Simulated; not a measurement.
Rn54+, 32 electrons, occupied as [Ar] 3d10 4s2 4p2 (the NIST ground configuration). Calculated with a radial shooting solver on a logarithmic mesh with Libxc functionals: scalar-relativistic Kohn-Sham, PBE, spin-polarised, spherical densities, finite nucleus; open shells are filled with parallel spins first (spin-orbit coupling, left out, can overturn this in heavy ions); Fermi nuclear charge, rms radius 5.6915 fm.

Normalised radial functions P(r) = r R(r), r in bohr:

```
   r/bohr * 3p down, o 3d up (the largest magnitude, 2.74, reaches the edge; | marks zero, & curves that meet)
 0.001703                             &
 0.002148                             o*
 0.002731                             o*
 0.003472                             o*
 0.004378                             o *
 0.005566                             o *
 0.007075                             o   *
 0.008923                             o    *
  0.01134                             o      *
  0.01442                             |o       *
  0.01819                             |o          *
  0.02312                             |  o          *
  0.02939                             |   o           *
  0.03706                             |      o        *
  0.04712                             |          o *
   0.0599                             |     *         o
  0.07554                          *  |                    o
  0.09603              *              |                        o
   0.1221     *                       |                          o
   0.1552  *                          |                        o
   0.1957      *                      |                  o
   0.2488               *             |           o
   0.3163                       *     |    o
   0.3989                           * | o
   0.5071                             &
   0.6446                             &
   0.8129                             &
    1.033                             &
```

3p down: eigenvalue -6498.8 eV, 1 radial node at r = 0.0701 bohr, <r> = 0.162 bohr, 90 % of the charge inside 0.242 bohr. 3d up: eigenvalue -5787.9 eV, 0 radial nodes, <r> = 0.146 bohr, 90 % of the charge inside 0.225 bohr.

Run time: the calculation behind this took 0.16 s (wall time) on one thread (processor not recorded).
